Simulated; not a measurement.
`C=C(C)B(F)Cl` + `CC(C)N` → `CC(C)NB(F)Cl` + `C=CC`  (ligand exchange at a B–C bond)

Calculated with an electronic-structure code (gas phase, PBE0-D4/def2-TZVP geometries, no zero-point term in ΔE). CCSD(T)/CBS is the MP2 limit (def2-TZVPP, def2-QZVPP) plus CCSD(T) − MP2 in def2-TZVPP, frozen cores. DFT in def2-TZVPP. B3LYP here is the variant with VWN-RPA as its local correlation; programs differ in this. One conformer a species, not always the lowest.

Is it downhill or uphill in electronic energy at CCSD(T)/CBS, and by how much? (Best estimate.)

The program gave: Downhill: ΔE = -103.5 kJ/mol.

What do these levels give: PBE-D4, B2PLYP, PBE, r2SCAN, PBE0, B3LYP, HF/def2-TZVPP, MP2/def2-TZVPP, SCS-MP2/def2-TZVPP, CCSD/def2-TZVPP, HF/CBS(def2), CCSD/CBS(def2)? (An estimate is asked.)

The calculation gave: PBE-D4 -101.7, B2PLYP -106.2, PBE -101.8, r2SCAN -103.3, PBE0 -104.4, B3LYP -107.7, HF/def2-TZVPP -110.9, MP2/def2-TZVPP -103.6, SCS-MP2/def2-TZVPP -104.5, CCSD/def2-TZVPP -105.5, HF/CBS(def2) -110.8, CCSD/CBS(def2) -105.3 kJ/mol.

Largest T1 diagnostic among the species: 0.012.

In def2-TZVPP, CCSD(T) changes the Hartree–Fock value by +7.2 kJ/mol (the triples alone add +1.9 kJ/mol) and MP2 changes it by +7.3 kJ/mol.

Wall-clock times of runs on species here: PBE0-D4/def2-TZVP vibrational analysis (3 runs), 38 s to 3.8 min each. They ran on 2 to 4 threads of Arm Neoverse V2 (where recorded). Some shared hosts; development build.
